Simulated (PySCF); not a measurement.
**`N[Si@@H]([SiH3])C(=O)CO[SiH3]`: 4 charge schemes on one density**

Compound: C2H11NO2Si3.
Z-matrix (Å and degrees, GFN2-xTB geometry), rows numbered from 1:
```
N 
Si  1  1.7235
Si  2  2.3134  1  116.25
C   2  1.9133  1  100.23  3   118.39
O   4  1.2097  2  124.47  1   -14.97
C   4  1.5100  2  113.15  1   167.51
O   6  1.3936  4  108.14  2     5.49
Si  7  1.6274  6  127.61  4  -177.11
H   1  1.0076  2  118.81  3  -102.41
H   1  1.0050  2  122.53  3    44.67
H   2  1.4705  1  105.76  3  -130.13
H   3  1.4711  2  113.58  1    74.89
H   3  1.4711  2  110.56  1   -43.25
H   3  1.4642  2  114.35  1  -162.72
H   6  1.0973  4  108.97  2  -115.13
H   6  1.0971  4  110.46  2   127.10
H   8  1.4662  7  110.49  6   -61.47
H   8  1.4523  7   99.13  6   178.12
H   8  1.4663  7  110.73  6    58.27
```

Density: PBE0/pcSseg-1 (PySCF); schemes: Mulliken, IAO, Hirshfeld and ESP-fitted. Geometry: GFN2-xTB, one conformer, isolated molecule. GFN2-xTB frequencies show an imaginary mode (29i cm⁻¹), so this geometry is no minimum at that level.

Question: Atoms with like bonding are taken together and averaged. At which atom do the 4 schemes differ most?

Answer: At N1: from -1.044 (ESP-fitted) to -0.324 e (Hirshfeld), 0.720 e apart.

Question: Do the Mulliken, IAO, Hirshfeld and ESP-fitted schemes agree on where the charge is highest?

Answer: The schemes don't all agree: Mulliken Si8 (+0.710); IAO Si8 (+0.871); Hirshfeld Si8 (+0.393); ESP-fitted Si2 (+0.583).

Question: Do the Mulliken, IAO, Hirshfeld and ESP-fitted schemes agree on where the charge is lowest?

Answer: The schemes don't all agree: Mulliken O7 (-0.686); IAO N1 (-0.848); Hirshfeld N1 (-0.324); ESP-fitted N1 (-1.044).

Question: Give the atomic charges in each scheme.

Answer: In e; atoms taken as equivalent share a row and are averaged (×n: the atom named and its like, n in all):

```csv
atom,environment,Mulliken,IAO,Hirshfeld,ESP-fitted
N1,silicon-bound nitrogen,-0.623,-0.848,-0.324,-1.044
Si2,SiH silicon,+0.603,+0.703,+0.278,+0.583
Si3,SiH3 silicon,+0.169,+0.252,+0.196,+0.006
C4,carbonyl carbon,-0.055,+0.152,+0.082,+0.456
O5,carbonyl oxygen,-0.350,-0.385,-0.214,-0.456
C6,sp3 carbon bound to oxygen,+0.140,-0.108,-0.002,-0.249
O7,silyl ether oxygen,-0.686,-0.635,-0.191,-0.357
Si8,oxygen-bound silicon,+0.710,+0.871,+0.393,+0.574
H9/H10,N–H hydrogen,+0.196,+0.265,+0.111,+0.384
H11,Si–H hydrogen,-0.070,-0.126,-0.087,-0.128
H12/H13/H14,Si–H hydrogen,-0.065,-0.100,-0.078,-0.039
H15,methylene hydrogen,+0.142,+0.154,+0.054,+0.150
H16,methylene hydrogen,+0.140,+0.154,+0.052,+0.147
H17/H18/H19,Si–H hydrogen,-0.105,-0.138,-0.076,-0.112
```

Mean size of the charges over all atoms: IAO 0.297 e, ESP-fitted 0.283 e, Mulliken 0.242 e, Hirshfeld 0.134 e. Each set sums to the total charge, 0, to within 0.001 e. The Hirshfeld scheme weights the molecular density at each point by an atom's share of the summed free-atom densities.

Some averages cover members that differ in this geometry: H9/H10, ESP-fitted +0.365 to +0.404; H17/H18/H19, IAO -0.148 to -0.120 e.

Question: How many electrons does the Mulliken scheme count on Si3?

Answer: Z − q = 14 − (+0.169) = 13.831.

Question: Sum the charges by element, for elements with more than one atom.

Answer: 
```
element  atoms  Mulliken     IAO  Hirshfeld  ESP-fitted
     Si      3    +1.482  +1.826     +0.867      +1.163
      C      2    +0.085  +0.044     +0.080      +0.207
      O      2    -1.035  -1.020     -0.405      -0.813
      H     11    +0.091  -0.003     -0.218      +0.487
```

Question: How closely do the schemes follow one another over all atoms?

Answer: Correlation coefficient and root-mean-square difference: IAO with Hirshfeld 0.97, 0.231 e; Mulliken with IAO 0.97, 0.108 e; Mulliken with Hirshfeld 0.94, 0.182 e; IAO with ESP-fitted 0.92, 0.152 e; Hirshfeld with ESP-fitted 0.88, 0.245 e; Mulliken with ESP-fitted 0.84, 0.209 e.

Run time: the PBE0/pcSseg-1 NMR shielding run behind this (19 atoms in its input) took 68 s on one thread of Arm Neoverse N1, with a peak memory of 1 GiB. The host was shared with other jobs, which can slow a run.
